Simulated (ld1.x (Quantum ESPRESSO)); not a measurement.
PBE PAW dataset for terbium, scalar-relativistic all-electron reference.

terbium, PAW, made with ld1.x (Quantum ESPRESSO) 7.5 (PBE, scalar-relativistic). Core [Kr] 4d10, reference 4f9 5s2 5p6 5d0 6s2 6p0. Waves: 5s (bound): rcut 2.25, rcutus 2.60 bohr; 6s (bound): rcut 2.25, rcutus 2.60 bohr; 5p (bound): rcut 2.65, rcutus 3.20 bohr; 6p (bound, empty): rcut 2.65, rcutus 3.20 bohr; 5d (bound, empty): rcut 1.85, rcutus 2.40 bohr; 5d channel at 0.3 Ry: rcut 1.85, rcutus 2.40 bohr; 4f (bound): rcut 0.60, rcutus 0.65 bohr; 4f channel at 4.05 Ry: rcut 0.60, rcutus 0.65 bohr. Local part: all-electron potential smoothed inside 0.75 bohr (lloc = -1). Core correction: Bessel-smoothed model core, default radius (core density twice the valence density). Augmentation charge: PSQ, inside the norm-conserving radii.

All-electron outer shells of the reference configuration (PBE, scalar-relativistic, ld1.x):

```json
{"shell": "4p", "level (eV)": "-280.37", "outermost node (bohr)": "0.28", "outermost maximum (bohr)": "0.53"}
{"shell": "4d", "level (eV)": "-146.92", "outermost node (bohr)": "0.26", "outermost maximum (bohr)": "0.55"}
{"shell": "5s", "level (eV)": "-47.48", "outermost node (bohr)": "0.64", "outermost maximum (bohr)": "1.18"}
{"shell": "5p", "level (eV)": "-24.83", "outermost node (bohr)": "0.69", "outermost maximum (bohr)": "1.35"}
{"shell": "6s", "level (eV)": "-3.70", "outermost node (bohr)": "1.60", "outermost maximum (bohr)": "3.54"}
{"shell": "4f", "level (eV)": "-3.03", "outermost node (bohr)": "–", "outermost maximum (bohr)": "0.56"}
{"shell": "5d", "level (eV)": "-1.30", "outermost node (bohr)": "0.78", "outermost maximum (bohr)": "2.12"}
{"shell": "6p", "level (eV)": "-1.17", "outermost node (bohr)": "1.96", "outermost maximum (bohr)": "4.83"}
```

(1) Is the overlap operator S = 1 + Σ q|β⟩⟨β| positive definite (Bessel basis up to 400 Ry)?

## Answers

(1) No: its lowest eigenvalue is -2.470, in the p channel, so the generalised eigenproblem breaks down once the basis is large enough.

Its largest configuration-test error is -2.1 meV (4f9 5s2 5p6 5d0 6s1 6p0). Test run stopped at test 4 of 7 (negative rho), 2 before it not solved. Not counted: 4f9 5s2 5p6 5d0 6s0 6p0 (solver errors, printed error -3147 eV); 4f8 5s2 5p6 5d0 6s0 6p0 (solver errors, printed error -2913 eV).

The ghost test of this file was not conclusive. Its overlap operator is not positive definite in a basis up to 400 Ry (lowest eigenvalue s -0.46, p -2.47), so the file is unfit for use: the generalised eigenproblem breaks down once the basis is large enough, and its test numbers describe a broken file.

The calculation behind this took 2.6 s of wall time on one thread (processor not recorded).
